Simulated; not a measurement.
`[NH2][GeH2][NH2]` + `[NH2][Al]([OH])[CH2][SiH3]` → `[NH2][GeH2][CH2][SiH3]` + `[NH2][Al]([NH2])[OH]`  (redistribution)

Gas-phase electronic energies from the program, PBE0-D4/def2-TZVP geometries. CBS: MP2 limit from def2 TZ/QZ plus the TZ coupled-cluster correction, frozen cores. This one scheme is used for every species. Functionals use def2-TZVPP. For Ge outer-core shells are correlated without core-valence functions, which leaves a few kJ/mol of doubt a bond. Scalar relativity is left out up to krypton. Each species was taken in one conformer, which may not be the lowest.

```json
{"species": "`[NH2][GeH2][NH2]`", "PBE-D4 energy (Eh)": "-2189.73569"}
{"species": "`[NH2][Al]([OH])[CH2][SiH3]`", "PBE-D4 energy (Eh)": "-704.52909"}
{"species": "`[NH2][GeH2][CH2][SiH3]`", "PBE-D4 energy (Eh)": "-2464.23177"}
{"species": "`[NH2][Al]([NH2])[OH]`", "PBE-D4 energy (Eh)": "-430.05024"}
```

(1) Work out ΔE.

Largest T1 diagnostic among the species: 0.011.

Results:

(1) ΔE = (-2464.23177) + (-430.05024) − (-2189.73569) − (-704.52909) = -0.01723 Eh = -0.47 eV. CCSD(T)/CBS gives -0.56 eV.

From PBE to PBE0 (25 % exact exchange), in def2-TZVPP and without D4, ΔE moves by −0.03 eV.

Wall-clock times of runs on species here (9 to 13 atoms): PBE-D4/def2-TZVPP single point (4 runs), 1.1 to 3.3 s each; PBE0-D4/def2-TZVP vibrational analysis (3 runs), 41 s to 3.4 min each. They ran on 2 to 4 threads of Arm Neoverse V1 (where recorded). Some hosts were shared with other jobs. The program was a development build.
